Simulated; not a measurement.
`C[SiH2][CH2][SbH2]` and `CBC[SiH2]C` differ in one atom or group.

PBE0-D4/def2-TZVP geometries, multiplicity 1. Each molecule was computed in one conformer, which needn't be the lowest.

Elements past krypton have def2 core potentials.  Spin–orbit coupling is left out; it splits and shifts lone-pair levels of the heavy atoms by tenths of an eV.

```tsv
property	`C[SiH2][CH2][SbH2]`
HOMO energy (B3LYP/def2-TZVPP) / eV	-6.91
size of the dipole moment (PBE/def2-TZVPP) / D	0.82
LUMO energy (PBE0/def2-TZVPP) / eV	-0.34
LUMO energy (PBE/def2-TZVPP) / eV	-1.09
HOMO energy (PBE0/def2-TZVPP) / eV	-7.07
LUMO energy (B3LYP/def2-TZVPP) / eV	-0.56
```

Task: What does the change do to each property? (An estimate is asked.)

Result: Computed: 
| property | `CBC[SiH2]C` | shift |
| --- | --- | --- |
| HOMO energy (B3LYP/def2-TZVPP) / eV | -8.18 | -1.27 |
| size of the dipole moment (PBE/def2-TZVPP) / D | 1.27 | 0.45 |
| LUMO energy (PBE0/def2-TZVPP) / eV | -0.66 | -0.32 |
| LUMO energy (PBE/def2-TZVPP) / eV | -1.63 | -0.54 |
| HOMO energy (PBE0/def2-TZVPP) / eV | -8.38 | -1.31 |
| LUMO energy (B3LYP/def2-TZVPP) / eV | -0.87 | -0.31 |

With PBE0 the HOMO falls by 1.31 eV and the LUMO falls by 0.32 eV, so the gap widens by about 0.99 eV. PBE moves the HOMO by -1.00 eV and ωB97M-V by -1.48 eV. Dipoles are sizes alone; their direction can turn.

Positive LUMOs are unbound, so they and the gaps depend on the basis.

B3LYP here is the variant with VWN-RPA as its local correlation; programs differ in this.

Wall-clock times of runs on species here (13 to 16 atoms): PBE0-D4/def2-TZVPP single point (2 runs), 2.8 to 3.1 s each; B97M-V/def2-TZVPP single point, 6.5 s; wB97M-V/def2-TZVPP single point (2 runs), 9 to 11 s each; PBE0-D4/def2-TZVP relaxation (2 runs), 23 to 96 s each; PBE0-D4/def2-TZVP vibrational analysis, 2.6 min. They ran on 4 threads of AMD EPYC 7R13 or Intel Xeon Platinum 8488C. The hosts were shared with other jobs. The program was a development build.
